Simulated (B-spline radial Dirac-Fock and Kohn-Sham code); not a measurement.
# X-ray scattering factor of Th²⁵⁺

System: thorium as Th²⁵⁺, configuration [Kr] 4d10 4f14 5s2 5p3.

Input of the calculation (task.json; shells as n, l, electrons):

```json
{"items": [{
  "Z": 90,
  "q": 25,
  "cfg": [[1, 0, 2], [2, 0, 2], [2, 1, 6], [3, 0, 2], [3, 1, 6], [3, 2, 10], [4, 0, 2], [4, 1, 6], [4, 2, 10], [4, 3, 14], [5, 0, 2], [5, 1, 3]],
  "A": 232,
  "rrms": 5.7848,
  "do": ["scatter"],
  "s": [0.0, 0.05, 0.1, 0.15, 0.2, 0.25, 0.3, 0.35, 0.4, 0.45, 0.5, 0.6, 0.7, 0.8, 0.9, 1.0, 1.1, 1.2, 1.4, 1.6, 1.8, 2.0, 2.5, 3.0, 3.5, 4.0, 5.0, 6.0],
  "pz": [0, 0.1, 0.15, 0.21, 0.31, 0.45, 0.66, 0.95, 1.4, 2.0, 2.9, 4.3, 6.3, 9.1, 13.0, 19.0, 28.0, 41.0, 60.0, 87.0, 130.0],
  "hv_scatter": [2000, 5000, 8047.8, 10000, 17479.3, 50000, 200000, 1000000]
}]}
```

Launch: `python xray_run.py task.json out`

Calculated with a radial finite-basis atomic code, using configuration-average Dirac-Fock orbitals. f₀ is the Fourier transform of the spherical electron density, S the Waller-Hartree incoherent function, and s = sin θ/λ.

| s (Å⁻¹) | f₀ | S |
| --- | --- | --- |
| 0 | 65.000 | 0.000 |
| 0.05 | 64.856 | 0.126 |
| 0.1 | 64.428 | 0.499 |
| 0.15 | 63.726 | 1.098 |
| 0.2 | 62.769 | 1.895 |
| 0.25 | 61.578 | 2.855 |
| 0.3 | 60.182 | 3.938 |
| 0.35 | 58.611 | 5.110 |
| 0.4 | 56.897 | 6.335 |
| 0.45 | 55.073 | 7.587 |
| 0.5 | 53.170 | 8.846 |
| 0.6 | 49.246 | 11.324 |
| 0.7 | 45.329 | 13.703 |
| 0.8 | 41.565 | 15.963 |
| 0.9 | 38.048 | 18.099 |
| 1 | 34.825 | 20.114 |
| 1.1 | 31.912 | 22.015 |
| 1.2 | 29.302 | 23.810 |
| 1.4 | 24.930 | 27.119 |
| 1.6 | 21.552 | 30.127 |
| 1.8 | 18.997 | 32.906 |
| 2 | 17.088 | 35.503 |
| 2.5 | 14.032 | 41.175 |
| 3 | 11.928 | 45.510 |
| 3.5 | 10.033 | 48.680 |
| 4 | 8.361 | 51.075 |
| 5 | 6.090 | 54.557 |
| 6 | 4.985 | 56.982 |

f₀ starts at the number of electrons, 65, and has fallen to half at s ≈ 1.08 Å⁻¹. The sum of ⟨r²⟩ over the electrons is 7.828 bohr².
